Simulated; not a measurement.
Harmonic frequencies (cm⁻¹) at PBE0-D4/def2-TZVP from the program: 72, 91, 148, 263, 307, 476, 483, 552, 671, 695, 710, 726, 809, 929, 1084, 1122, 1145, 1289, 1358, 1396, 1417, 1479, 1487, 1508, 1899, 1953, 1959, 2955, 3040, 3044, 3113, 3132, 3556.

Each molecule was computed in one conformer, which needn't be the lowest.

Question: Which molecule is it?
A. `CC[NH][SnH3]`
B. `FC1(F)NCN1`
C. `C[C@H]1[SiH2][C@@H]1Cl`
D. `CNC(S)S`

Answer: A.

Wall-clock times of runs on species here: PBE0-D4/def2-TZVP vibrational analysis (4 runs), 78 s to 11 min each. They ran on 4 threads of Arm Neoverse V2 (where recorded). Some shared hosts; development build.
